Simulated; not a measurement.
Program: an electronic-structure code. Geometries: PBE0-D4/def2-TZVP. ΔE: electronic, gas phase. CBS: MP2 limit from def2 TZ/QZ plus the TZ coupled-cluster correction, frozen cores. This one scheme is used for every species. DFT in def2-TZVPP. For Ge outer-core shells are correlated without core-valence functions, which leaves a few kJ/mol of doubt a bond. Scalar relativity is left out up to krypton. One conformer a species, not always the lowest.

`C[CH2][Ge][O]C` + `SBS` → `C[CH2][GeH]` + `COB(S)S`  (redistribution)

| species | PBE-D4 energy (Eh) |
| --- | --- |
| `C[CH2][Ge][O]C` | -2270.88134 |
| `SBS` | -822.74114 |
| `C[CH2][GeH]` | -2156.37994 |
| `COB(S)S` | -937.24271 |

(1) Work out ΔE.

Largest T1 diagnostic among the species: 0.014.

## Answers

(1) ΔE = (-2156.37994) + (-937.24271) − (-2270.88134) − (-822.74114) = -0.00017 Eh = -0.1 kcal/mol. CCSD(T)/CBS gives -1.7 kcal/mol.

From PBE to PBE0 (25 % exact exchange), in def2-TZVPP and without D4, ΔE moves by −2.4 kcal/mol. In def2-TZVPP, CCSD(T) changes the Hartree–Fock value by +3.5 kcal/mol (the triples alone add +0.9 kcal/mol) and MP2 changes it by +4.5 kcal/mol.

Wall times of runs on species here: PBE0-D4/def2-TZVP vibrational analysis (3 runs), 28 s to 2.7 min each. They ran on 2 to 4 threads of AMD EPYC 7R13 or AMD EPYC 9R45 (where recorded), plus one NVIDIA H100 GPU for one of the runs. Some shared hosts and GPUs; development build.
